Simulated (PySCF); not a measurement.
C2H8FGaS (SMILES S.[CH3][Ga]([CH3])[F]), singlet, geometry from GFN2-xTB (such geometries of metal compounds can be far from the true shape), atoms displaced at random by about 0.08 Å a coordinate.

The PySCF input:
```python
from pyscf import gto, scf

mol = gto.Mole()
mol.atom = '''
    Ga    0.29840898    0.44491774    0.46665778
    F     1.60623816   -0.35628590   -0.56756745
    C     0.16860124   -0.75417168    1.89089461
    H    -1.01755763   -0.81334950    2.47200381
    H     0.39713738   -0.11276901    2.99198237
    H     0.73414403   -1.64379625    2.08833462
    C    -0.24219671    2.10661745   -0.30939500
    H    -1.21644855    2.23523172   -0.39659906
    H     0.32444747    2.33031301   -1.43055987
    H     0.03319259    2.98544625    0.31393353
    S    -1.19758552   -1.21044971   -1.17761521
    H    -0.63687292   -0.61670570   -2.14674357
    H    -0.41150160   -2.24002121   -0.98343137
'''
mol.basis = 'sto-3g'
mol.verbose = 4
mol.build()

mf = scf.RHF(mol)
mf.kernel()
g = mf.nuc_grad_method()
grad = g.kernel()
```

### Question
What does this run give for the total energy, HOMO-LUMO gap, HOMO energy, nuclear repulsion energy, dipole moment, Mulliken (on the basis functions themselves) charges in atom order?

### Answer

The total energy comes out as -2471.4564 Eh and the HOMO-LUMO gap is 13.89 eV. The HOMO energy is -6.83 eV and the nuclear repulsion energy comes out as 472.5173 Eh. The dipole moment is 1.96 D. The Mulliken (on the basis functions themselves) charges in atom order is Ga1 0.63, F2 -0.34, C3 -0.31, H4 0.01, H5 0.00, H6 0.05, C7 -0.34, H8 0.07, H9 0.01, H10 0.05, S11 0.14, H12 0.02, H13 0.03.
